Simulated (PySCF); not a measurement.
C8H11 (doublet state).
Bonds: C1–C2, C2–C3, C3–C4 (double), C4–C5, C5–C6, C6–C7 (double), C7–C8, C3–C8. Hydrogens: H9, H10, H11 on C1; H12, H13 on C2; H14 on C4; H15 on C5; H16 on C6; H17 on C7; H18, H19 on C8.

The geometry is computed with GFN2-xTB (gas phase). This method treats the open shell by occupation alone, without spin polarisation.

Question: Give the optimised bond lengths and angles.

Answer: 
| bond | length (Å) |
| --- | --- |
| C1–C2 | 1.533 |
| C2–C3 | 1.498 |
| C3=C4 | 1.361 |
| C4–C5 | 1.401 |
| C5–C6 | 1.404 |
| C6=C7 | 1.354 |
| C7–C8 | 1.490 |
| C3–C8 | 1.497 |
| C1–H9, C1–H10, C1–H11 | 1.087 |
| C2–H12, C2–H13 | 1.093 |
| C4–H14 | 1.082 |
| C5–H15 | 1.078 |
| C6–H16 | 1.081 |
| C7–H17 | 1.080 |
| C8–H18, C8–H19 | 1.102 |

Bonds in one row agree within 0.01 Å and their mean is given. A selection of angles:
| angle | degrees |
| --- | --- |
| C1–C2–C3 | 112.2 |
| C2–C3–C4 | 122.0 |
| C2–C3–C8 | 117.2 |
| C4–C3–C8 | 120.8 |
| C3–C4–C5 | 122.3 |
| C4–C5–C6 | 119.7 |
| C5–C6–C7 | 121.2 |
| C6–C7–C8 | 122.3 |
| C3–C8–C7 | 113.7 |

Torsions: C1–C2–C3–C4 107° (anticlinal); C2–C3–C4–C5 180° (antiperiplanar); C3–C4–C5–C6 0° (synperiplanar); C4–C5–C6–C7 1° (synperiplanar); C5–C6–C7–C8 0° (synperiplanar); C6–C7–C8–C3 -1° (synperiplanar); C2–C3–C8–C7 -179° (antiperiplanar). The mirror-image conformer, all signs reversed, is as good.

C4 (carbon bonded to 2 C and H) is planar (angles 122.3°, 119.2° and 118.5°, sum 360.0°, 0.00 Å off the plane of its three neighbours). C3 (carbon bonded to 3 C) is planar (angles 122.0°, 120.8° and 117.2°, sum 360.0°, 0.01 Å off the plane of its three neighbours). The 6-membered ring C3–C4–C5–C6–C7–C8 has internal angles of 113.7° to 122.3° (sum 720°, against 720° for a flat polygon); it is planar, 0.01 Å rms from its mean plane, widest ring torsion 2°. Of the pairs four or more bonds apart, H9···H18 is among the closest relative to their van der Waals radii: 2.34 Å, 98 % of the sum of Bondi's values. C7 (carbon bonded to 2 C and H) is planar (angles 122.3°, 121.1° and 116.7°, sum 360.0°, 0.00 Å off the plane of its three neighbours). C6 (carbon bonded to 2 C and H) is planar (angles 121.2°, 119.9° and 118.9°, sum 360.0°, 0.00 Å off the plane of its three neighbours). The C–C distances run from 1.354 Å (C6=C7, drawn double in one of several resonance forms) to 1.533 Å (C1–C2, drawn single), a spread of 0.179 Å.

Point group: C1 (no symmetry element, even within 0.4 Å). No GFN2-xTB frequencies stand behind this structure, so it isn't proved a minimum.

The run behind this (19 atoms in its input) took 61 s of wall time on one thread (processor not recorded).
